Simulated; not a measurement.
Results of a calculation; reference values are marked as such.
Task: These are the eigenvalues of the occupied orbitals of an atom or ion with whole-number occupations (Ry). Code: a radial shooting solver on a logarithmic mesh with Libxc functionals. Model: scalar-relativistic Kohn-Sham, r2SCAN, spin-polarised, spherical densities, finite nucleus; meta-GGA in the generalised Kohn-Sham scheme; Fermi nuclear charge, rms radius of each element as measured or else 0.836 A^(1/3) + 0.57 fm.

| orbital | eigenvalue |
|---|---|
| 1s up | -8449.126 |
| 1s down | -8448.833 |
| 2s up | -1691.091 |
| 2s down | -1691.019 |
| 2p up | -1434.306 |
| 2p down | -1434.122 |
| 3s up | -530.1443 |
| 3s down | -529.6862 |
| 3p up | -458.0955 |
| 3p down | -457.5922 |
| 3d up | -395.0622 |
| 3d down | -394.6257 |
| 4s up | -225.3141 |
| 4s down | -224.1567 |
| 4p up | -199.7161 |
| 4p down | -198.6140 |
| 4d up | -174.7719 |
| 4d down | -173.7340 |
| 4f up | -151.0276 |
| 5s up | -121.1237 |
| 5s down | -120.8211 |

Which element is it, and in what charge state? The configuration may be excited. Open shells, if any, are filled with parallel spins first.

Result: Z = 91, protactinium, charge +43: Pa43+ in [Ar] 3d10 4s2 4p4 4d10 4f2 5s2. The list shows which subshells hold electrons but not how many an open one holds; the 1s level, -4224.6 hartree, gives Z - s = 91.9 by -(Z - s)^2/2, which with screening and relativity narrows Z to a few neighbours, and the depths of the outer levels then fix element, charge and occupations together.

The calculation behind this needed 0.11 s on one thread (processor not recorded).
